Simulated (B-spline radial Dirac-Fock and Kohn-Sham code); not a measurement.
# No⁵⁹⁺: scattering cross sections and density moments

System: No⁵⁹⁺, configuration [Kr] 4d7.

The computed values come from a radial atomic solver: configuration-average Dirac-Fock orbitals.

| Quantity | Value |
| --- | --- |
| Sum of ⟨r⟩ | 6.618 bohr |
| Sum of ⟨r²⟩ | 1.562 bohr² |
| Sum of ⟨1/r⟩ | 836.05 per bohr |
| Langevin diamagnetic susceptibility | -1.24 × 10⁻⁶ cm³/mol |
| Lamb shielding (α²/3)Σ⟨1/r⟩ | 14840 ppm |

Coherent scattering is the Thomson cross section weighted by f₀², without anomalous dispersion; incoherent scattering is Klein-Nishina weighted by S. The Lamb formula is the non-relativistic shielding expression. Electron correlation is left out. A dash stands where the photon energy is too low for the impulse approximation behind that column.

```csv
hν (keV),coherent (b),incoherent (b),incoherent per electron (b)
2,1222,–,–
8.0478,1104,–,–
20,722.5,–,–
50,273.0,10.76,0.250
100,99.59,13.86,0.322
200,32.16,14.25,0.331
500,6.321,11.57,0.269
1000,1.720,8.806,0.205
```

Incoherent scattering overtakes coherent scattering between 200 and 500 keV.
